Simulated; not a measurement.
Species: Rf2+. Configuration: [Xe] 4f14 5d10 5f14 6s1.5 6p6 7s2 6d0.5 (fractional occupations, a model configuration). Method: scalar-relativistic Kohn-Sham, BLYP, spin-unpolarised, spherical densities, finite nucleus; Fermi nuclear charge, rms radius 5.95 fm (estimated from 0.836 A^(1/3) + 0.57 fm); computed with a radial shooting solver on a logarithmic mesh with Libxc functionals.

Local quantities along the radius. ELF = 1/(1 + alpha^2) is the electron localisation function; alpha = (tau - tau_W)/tau_unif compares the Pauli kinetic energy density with that of the uniform gas. tau is taken from the large components.

r (bohr)    ELF    alpha
0.001047  1.000  0.01969
0.001229  1.000  0.02214
0.00143   0.999  0.02504
0.001679  0.999  0.02889
0.001954  0.999  0.03361
0.002293  0.998  0.04013
0.00267   0.998  0.04843
0.003133  0.996  0.06041
0.003647  0.994  0.07641
0.00428   0.990   0.1007
0.004983  0.982   0.1350
0.005847  0.965   0.1899
0.006807  0.932   0.2708
0.007988  0.860   0.4037
0.0093    0.738   0.5954
0.01091   0.566   0.8758
0.0127    0.420    1.176
0.01479   0.343    1.384
0.01736   0.350    1.362
0.02021   0.437    1.136
0.02371   0.577   0.8570
0.0276    0.691   0.6685
0.03239   0.748   0.5805
0.03771   0.732   0.6058
0.04426   0.626   0.7722
0.05152   0.464    1.074
0.06046   0.353    1.353
0.07038   0.389    1.253
0.0826    0.546   0.9116
0.09616   0.674   0.6958
0.1128    0.687   0.6751
0.1314    0.557   0.8911
0.1542    0.362    1.328
0.1795    0.350    1.362
0.2106    0.540   0.9221
0.2452    0.689   0.6711
0.2877    0.691   0.6689
0.3349    0.531   0.9392
0.3899    0.318    1.464
0.4576    0.338    1.400
0.5327    0.550   0.9043
0.6251    0.645   0.7419
0.7278    0.595   0.8245
0.854     0.501   0.9972
0.9942    0.456    1.092
1.167     0.466    1.070
1.358     0.473    1.055
1.594     0.416    1.184
1.856     0.307    1.502
2.178     0.227    1.846
2.535     0.252    1.725
2.975     0.403    1.216
3.463     0.587   0.8379
4.064     0.673   0.6968
4.731     0.593   0.8287
5.552     0.306    1.507
6.464     0.063    3.847
7.585     0.005    14.82

On this mesh the ELF has minima near r = 0.015, 0.060, 0.18, 0.39, 0.99, 2.2 bohr, which separate the shells, and maxima near 0.032 (0.75), 0.11 (0.69), 0.29 (0.69), 0.63 (0.64), 1.4 (0.47), 4.1 (0.67).

The run behind this took 0.25 s of wall time on one thread (processor not recorded).
